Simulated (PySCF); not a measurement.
Al(F)3(MeCN) (C2H3AlF3N), SMILES CC#N.[F][Al]([F])[F] (of its parts, which are bonded in the computed structure), neutral, multiplicity 1.

Coordinates come from a PBE0-D3(BJ)/def2-SVP optimisation. The structure was generated by enumeration; whether it is a known compound was not checked.

Vertical ionisation energy (IE) and electron affinity (EA) in eV. Rows of orbital energies are one-electron estimates. Where ΔSCF, EOM or ADC give a negative EA the extra electron is unbound and the value depends on the basis.

```csv
level,IE,EA
"−ε(HOMO), −ε(LUMO), B3LYP/def2-TZVP (PySCF)",9.68,1.66
"−ε(HOMO), −ε(LUMO), PBE/def2-TZVP (PySCF)",7.93,2.46
```
